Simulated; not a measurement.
Results of a calculation; reference values are marked as such.
Species: Fm0.7+. Configuration: [Rn] 5f12 7s(up 1, down 0.3) (fractional occupations, a model configuration).

Code: a radial shooting solver on a logarithmic mesh with Libxc functionals. Model: scalar-relativistic Kohn-Sham, PBE, spin-polarised, spherical densities, point nucleus; open shells are filled with parallel spins first (spin-orbit coupling, left out, can overturn this in heavy ions).

Energy parts (eV):
total: -945147.36
kinetic: 1161652.06
electron-nucleus: -2438774.91
Hartree: 346965.17
exchange-correlation: -14989.68

Orbitals (lengths in bohr, moments of r in powers of bohr; <r^-3> diverges for s and p1/2; r(max) is where P^2 peaks; r(90%) holds 90 % of the orbital's charge):
[
 {"orbital": "1s up", "occ.": "1", "eigenvalue (eV)": "-142998.5", "<r^-3>": "-", "r(max)": "0.006887", "<1/r>": "145.0", "r(90%)": "0.0224"},
 {"orbital": "1s down", "occ.": "1", "eigenvalue (eV)": "-142998.5", "<r^-3>": "-", "r(max)": "0.006887", "<1/r>": "145.0", "r(90%)": "0.0224"},
 {"orbital": "2s up", "occ.": "1", "eigenvalue (eV)": "-27633.34", "<r^-3>": "-", "r(max)": "0.04214", "<1/r>": "34.17", "r(90%)": "0.0788"},
 {"orbital": "2s down", "occ.": "1", "eigenvalue (eV)": "-27633.33", "<r^-3>": "-", "r(max)": "0.04214", "<1/r>": "34.17", "r(90%)": "0.0788"},
 {"orbital": "2p up", "occ.": "3", "eigenvalue (eV)": "-22148.22", "<r^-3>": "68440", "r(max)": "0.03708", "<1/r>": "26.91", "r(90%)": "0.0789"},
 {"orbital": "2p down", "occ.": "3", "eigenvalue (eV)": "-22148.20", "<r^-3>": "68440", "r(max)": "0.03708", "<1/r>": "26.91", "r(90%)": "0.0789"},
 {"orbital": "3s up", "occ.": "1", "eigenvalue (eV)": "-7159.303", "<r^-3>": "-", "r(max)": "0.1201", "<1/r>": "12.46", "r(90%)": "0.191"},
 {"orbital": "3s down", "occ.": "1", "eigenvalue (eV)": "-7159.023", "<r^-3>": "-", "r(max)": "0.1201", "<1/r>": "12.46", "r(90%)": "0.191"},
 {"orbital": "3p up", "occ.": "3", "eigenvalue (eV)": "-5667.580", "<r^-3>": "17170", "r(max)": "0.1253", "<1/r>": "10.45", "r(90%)": "0.204"},
 {"orbital": "3p down", "occ.": "3", "eigenvalue (eV)": "-5667.280", "<r^-3>": "17170", "r(max)": "0.1253", "<1/r>": "10.45", "r(90%)": "0.204"},
 {"orbital": "3d up", "occ.": "5", "eigenvalue (eV)": "-4550.622", "<r^-3>": "1750", "r(max)": "0.1029", "<1/r>": "9.592", "r(90%)": "0.193"},
 {"orbital": "3d down", "occ.": "5", "eigenvalue (eV)": "-4550.384", "<r^-3>": "1750", "r(max)": "0.1029", "<1/r>": "9.593", "r(90%)": "0.193"},
 {"orbital": "4s up", "occ.": "1", "eigenvalue (eV)": "-1911.697", "<r^-3>": "-", "r(max)": "0.2665", "<1/r>": "5.454", "r(90%)": "0.399"},
 {"orbital": "4s down", "occ.": "1", "eigenvalue (eV)": "-1911.516", "<r^-3>": "-", "r(max)": "0.2665", "<1/r>": "5.454", "r(90%)": "0.399"},
 {"orbital": "4p up", "occ.": "3", "eigenvalue (eV)": "-1426.955", "<r^-3>": "4716", "r(max)": "0.2895", "<1/r>": "4.666", "r(90%)": "0.439"},
 {"orbital": "4p down", "occ.": "3", "eigenvalue (eV)": "-1426.806", "<r^-3>": "4716", "r(max)": "0.2895", "<1/r>": "4.666", "r(90%)": "0.439"},
 {"orbital": "4d up", "occ.": "5", "eigenvalue (eV)": "-1001.390", "<r^-3>": "445.4", "r(max)": "0.2919", "<1/r>": "4.208", "r(90%)": "0.464"},
 {"orbital": "4d down", "occ.": "5", "eigenvalue (eV)": "-1001.222", "<r^-3>": "445.3", "r(max)": "0.2919", "<1/r>": "4.208", "r(90%)": "0.464"},
 {"orbital": "4f up", "occ.": "7", "eigenvalue (eV)": "-571.0389", "<r^-3>": "102.7", "r(max)": "0.2496", "<1/r>": "3.869", "r(90%)": "0.467"},
 {"orbital": "4f down", "occ.": "7", "eigenvalue (eV)": "-570.7703", "<r^-3>": "102.7", "r(max)": "0.2497", "<1/r>": "3.869", "r(90%)": "0.467"},
 {"orbital": "5s up", "occ.": "1", "eigenvalue (eV)": "-442.2309", "<r^-3>": "-", "r(max)": "0.5424", "<1/r>": "2.521", "r(90%)": "0.797"},
 {"orbital": "5s down", "occ.": "1", "eigenvalue (eV)": "-441.4046", "<r^-3>": "-", "r(max)": "0.5422", "<1/r>": "2.524", "r(90%)": "0.797"},
 {"orbital": "5p up", "occ.": "3", "eigenvalue (eV)": "-287.1988", "<r^-3>": "1216", "r(max)": "0.6085", "<1/r>": "2.134", "r(90%)": "0.914"},
 {"orbital": "5p down", "occ.": "3", "eigenvalue (eV)": "-286.1440", "<r^-3>": "1218", "r(max)": "0.6082", "<1/r>": "2.137", "r(90%)": "0.913"},
 {"orbital": "5d up", "occ.": "5", "eigenvalue (eV)": "-141.6781", "<r^-3>": "96.32", "r(max)": "0.6783", "<1/r>": "1.792", "r(90%)": "1.08"},
 {"orbital": "5d down", "occ.": "5", "eigenvalue (eV)": "-140.4597", "<r^-3>": "96.57", "r(max)": "0.6778", "<1/r>": "1.794", "r(90%)": "1.08"},
 {"orbital": "5f up", "occ.": "7", "eigenvalue (eV)": "-10.1545", "<r^-3>": "11.36", "r(max)": "0.8249", "<1/r>": "1.212", "r(90%)": "1.80"},
 {"orbital": "5f down", "occ.": "5", "eigenvalue (eV)": "-8.9778", "<r^-3>": "11.27", "r(max)": "0.8246", "<1/r>": "1.206", "r(90%)": "1.83"},
 {"orbital": "6s up", "occ.": "1", "eigenvalue (eV)": "-65.2309", "<r^-3>": "-", "r(max)": "1.138", "<1/r>": "1.064", "r(90%)": "1.78"},
 {"orbital": "6s down", "occ.": "1", "eigenvalue (eV)": "-64.1601", "<r^-3>": "-", "r(max)": "1.139", "<1/r>": "1.061", "r(90%)": "1.78"},
 {"orbital": "6p up", "occ.": "3", "eigenvalue (eV)": "-29.9325", "<r^-3>": "176.5", "r(max)": "1.395", "<1/r>": "0.8053", "r(90%)": "2.34"},
 {"orbital": "6p down", "occ.": "3", "eigenvalue (eV)": "-29.1216", "<r^-3>": "174.3", "r(max)": "1.399", "<1/r>": "0.8019", "r(90%)": "2.35"},
 {"orbital": "7s up", "occ.": "1", "eigenvalue (eV)": "-8.0952", "<r^-3>": "-", "r(max)": "3.058", "<1/r>": "0.3491", "r(90%)": "5.21"},
 {"orbital": "7s down", "occ.": "0.3", "eigenvalue (eV)": "-7.5156", "<r^-3>": "-", "r(max)": "3.077", "<1/r>": "0.3459", "r(90%)": "5.28"}
]

The highest occupied level is 7s down at -7.516 eV. Spin moment in Bohr magnetons: 2.7. Summed over all electrons, <r^2> = 72.19 bohr^2, which gives a Langevin (diamagnetic) susceptibility term of -57.2 x 10^-6 cm^3/mol.

Timing: the run behind this took 0.43 s (wall time) on one thread (processor not recorded).
